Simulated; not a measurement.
## Two structures, one formula

The two ends of one reaction step of C2H8BNO, closed shell (PBE0-D4/def2-TZVP).

A:

```tsv
atom	x (Å)	y (Å)	z (Å)
B1	-0.9652	0.6883	1.1753
N2	0.2877	0.1732	0.1746
C3	0.4451	-1.2827	0.2240
C4	0.1257	0.6806	-1.1902
O5	-0.6203	1.4202	2.1254
H6	1.0808	0.6254	0.6238
H7	-1.9867	0.2092	0.7304
H8	-0.4830	-1.7445	-0.1152
H9	1.2678	-1.6151	-0.4135
H10	0.6316	-1.5855	1.2540
H11	-0.8162	0.3046	-1.5916
H12	0.9472	0.3574	-1.8342
H13	0.0856	1.7691	-1.1628
```

B:

B1  (-0.501, 1.004, 0.904)
N2  (-0.056, 0.101, -0.079)
C3  (0.613, -1.147, 0.180)
C4  (-0.243, 0.364, -1.484)
O5  (-0.362, 0.829, 2.254)
H6  (0.078, 0.016, 2.512)
H7  (-1.045, 2.010, 0.550)
H8  (0.046, -1.994, -0.225)
H9  (1.610, -1.166, -0.277)
H10  (0.740, -1.322, 1.250)
H11  (-0.846, -0.420, -1.959)
H12  (0.718, 0.407, -2.012)
H13  (-0.752, 1.318, -1.616)
(Å)

Computed with an electronic-structure code (basis: def2-TZVPP); correlated methods freeze the cores. B3LYP uses VWN-RPA correlation.

Problem. Which structure is lower at CCSD(T), and by how much? (To be estimated.)

Solution. By the calculation: B, by 25.31 kcal/mol (electronic energy, against the other). By their contacts, A is C₂H₈BNO ([CH3][NH]([CH3])[BH][O]) and B is C₂H₈BNO ([CH3][N]([CH3])[BH][OH]).

All methods give the same order:

```tsv
method	E(B) − E(A) (kcal/mol)
SPW92	-27.91
PBE-D4	-25.00
BLYP-D4	-23.67
r2SCAN-D4	-25.99
B97M-V	-26.84
PBE0-D4	-27.45
B3LYP-D4	-26.01
r2SCAN0-D4	-27.95
BHLYP-D4	-28.67
CAM-B3LYP-D4	-26.98
wB97X-V	-26.44
wB97M-V	-26.21
B2PLYP	-25.44
PBE-QIDH	-27.56
RPA on PBE	-23.92
HF	-30.56
MP2	-24.72
CCSD	-26.39
CCSD(T)	-25.31
```

The T1 diagnostic stays at or below 0.014.

Labels in which every atom is bracketed show which atoms are joined, not bond orders.

For scale, one of the runs: CCSD(T)/def2-TZVPP, 267 basis functions, launched by `dft run in.yaml --threads 8 --pin off --events-out ev --progress --plain --max-ram 19148MiB`. Time: 91 s of wall clock on 8 CPU threads of an Intel Xeon Platinum 8488C; the host was shared. Peak host memory: 7.3 GiB.
